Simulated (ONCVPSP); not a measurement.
Hardness and transferability of assorted potentials

Generated with ld1.x 7.5 (TM, RRKJ, ultrasoft, PAW), atompaw 4.2 or ONCVPSP 4.0.1. The cutoff is in Ry: for ld1.x and atompaw files where the sum of valence levels is converged to 10 mRy in a Bessel basis, for ONCV files where the hardest occupied wave has 1 mHa per electron of residual kinetic energy. The error is the largest all-electron minus pseudo excitation energy over each file’s own four to seven test configurations (ionisations up to +4, promotions, holes and added fractions of an electron), all of which were solved. The labels leave out finer settings (local radius, basis sizes, second energies), which also bear on the numbers. Spin-polarised tests are not counted. The rows are a selection from randomly drawn settings: files with unsolved tests, undetermined cutoffs or missed reference levels are left out.

A true bound ghost makes a file unfit for plane-wave use even where its test errors are small: the radial tests pick states by their node count and pass the ghost by.

```csv
element,potential,cutoff (Ry),largest error (meV),bound ghosts
Ti,"ONCV, Wu-Cohen, scalar-relativistic, rc 1.15/1.60/1.55 (spd), local smoothed, core correction yes, reference 3s2 3p6 3d2, qcut 7/6.8/12.1, projectors 2/2/1",193,+24,none
Rh,"ONCV, PBE, scalar-relativistic, rc 1.60/1.55/1.70 (spd), local smoothed, core correction no, reference 4s2 4p6 4d6, qcut 10/8.9/9.6, projectors 2/2/2",60,+8.8,none
Sb,"ONCV, LDA (Perdew-Wang 92), fully relativistic, rc 1.70/2.15/1.60/1.95 (spdf), local smoothed, core correction no, reference 4d10 5s1 5p4, qcut 3.7/3.4/11.7/6.1, projectors 2/2/2/1",126,+2.8,none
Hg,"ONCV, BLYP, scalar-relativistic, rc 1.55/1.35/1.50/0.85 (spdf), local smoothed, core correction yes, reference 4f14 5s2 5p6 5d10, qcut 9.6/12.1/5.7/18.3, projectors 2/3/2/2",315,-161,s
At,"ONCV, PBEsol, fully relativistic, rc 1.40/2.20/1.55 (spd), local smoothed, core correction no, reference 5d10 6s2 6p3, qcut 3.8/4.1/9.4, projectors 2/3/1",161,-299,s
At,"ONCV, LDA (Perdew-Wang 92), scalar-relativistic, rc 1.40/1.65/1.30/1.30 (spdf), local f, core correction yes, reference 5s2 5p6 5d10 6s2 6p4, qcut 9.9/6.7/13.5/8.7, projectors 2/2/2/0",85,-25,none
```

Q: Fill in the row for Br: ONCV, PBE, scalar-relativistic, rc 1.40/1.70/1.10 (spd), local smoothed, core correction no, reference 3d10 4s2 4p5, qcut 3.6/4.2/16.6, projectors 2/2/2.

A: cutoff 205 Ry, largest error -21 meV, bound ghosts: none.

Q: Fill in the row for Co: ONCV, Wu-Cohen, scalar-relativistic, rc 1.15/1.50/1.50 (spd), local smoothed, core correction yes, reference 3s2 3p6 3d7 4s1 4p1, qcut 9.6/7.9/8.9, projectors 3/2/2.

A: cutoff 73 Ry, largest error -97 meV, bound ghosts: none.

Cost: 8 timed runs behind this needed 2.9 to 6.4 s of wall time each (median 5 s), on one thread (processor not recorded).
